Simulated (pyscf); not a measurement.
## Four-centre exchange: BiH₃ + Cl–Ge:–Cl [singlet] → Cl–BiH₂ + Cl–GeH: [singlet]

Gas phase, singlet surface, charge 0. Bonds broken: Bi1–H2, Ge5–Cl6. Bonds formed: Bi1–Cl6, H2–Ge5. Single points on ωB97X-D3(BJ)/def2-SVP structures (PySCF, gas phase).

Transition state (Å):

```xyz
7

Bi    -0.7467     0.9773     0.2974
H     -0.4480    -0.5670    -1.2460
H      0.6249     1.7757     1.1525
H     -0.1651     1.8146    -1.1968
Ge    -0.3693    -2.1602    -0.7539
Cl     0.7331    -1.1801     1.1642
Cl    -2.4098    -2.0620     0.1608
```

One imaginary mode, 335i cm⁻¹; descent along it reached the two sides named, in the forms told below.

```json
[
 {"bond": "Bi1–H2", "change": "breaks", "reactant side (Å)": "1.859", "saddle": "2.204", "product side": "3.2"},
 {"bond": "Ge5–Cl6", "change": "breaks", "reactant side (Å)": "2.235", "saddle": "2.420", "product side": "2.548"},
 {"bond": "Bi1–Cl6", "change": "forms", "reactant side (Å)": "3.4", "saddle": "2.8", "product side": "2.544"},
 {"bond": "H2–Ge5", "change": "forms", "reactant side (Å)": "1.927", "saddle": "1.669", "product side": "1.601"}
]
```

Electronic energies relative to the separated reactants (kJ/mol):

```csv
level,barrier,reaction energy,reverse barrier
ωB97X-D3(BJ)/def2-TZVP,18.0,+63.1,-45.0
PBE/def2-TZVP,35.6,+73.8,-38.2
r²SCAN/def2-TZVP,32.9,+73.4,-40.6
B3LYP-D3(BJ)/def2-TZVP,33.1,+68.3,-35.2
PBE0-D3(BJ)/def2-TZVP,30.0,+71.9,-41.9
M06-2X/def2-TZVP,31.7,+61.2,-29.6
ωB97M-D3(BJ)/def2-TZVP,51.1,+70.6,-19.4
HF/def2-TZVP,97.4,+55.8,41.6
```

With ωB97M-D3(BJ)/def2-TZVP energies and thermal terms (ideal gas, 1 atm, RRHO with modes under 100 cm⁻¹ raised to 100, one conformer, R ln 2 for chiral ones without a mode under 150 cm⁻¹), in kJ/mol:

```
T (K)   ΔH‡    ΔG‡     ΔH     ΔG
-----  ----  -----  -----  -----
298    54.0  101.5  +70.8  +66.1
600    55.6  149.0  +70.7  +61.4
900    58.0  195.2  +70.7  +56.8
1200   60.5  240.6  +70.7  +52.1
```

On the reactant side the descent ends in a bound adduct, 45.8 kJ/mol under the separated species and 63.9 kJ/mol under the saddle at ωB97X-D3(BJ)/def2-TZVP. On the product side the descent ends in an adduct with a Cl–Ge contact, 80.5 kJ/mol under the separated species and 35.4 kJ/mol under the saddle at ωB97X-D3(BJ)/def2-TZVP. At ωB97X-D3(BJ)/def2-TZVP, PBE, r²SCAN, B3LYP-D3(BJ), PBE0-D3(BJ), M06-2X, ωB97M-D3(BJ) the saddle lies under the separated products, which points to a path from their complex (located at ωB97X-D3(BJ) alone), and parting the products costs more than the saddle. What is counted as broken (Cl–Ge) persists as a longer contact in the product adduct; parting that adduct is a step of its own. One saddle was located; it need not be the lowest between these sides. Elements up to Kr have no core potential and no relativistic terms here. Elements past Kr carry the def2 core potentials, without spin-orbit coupling.
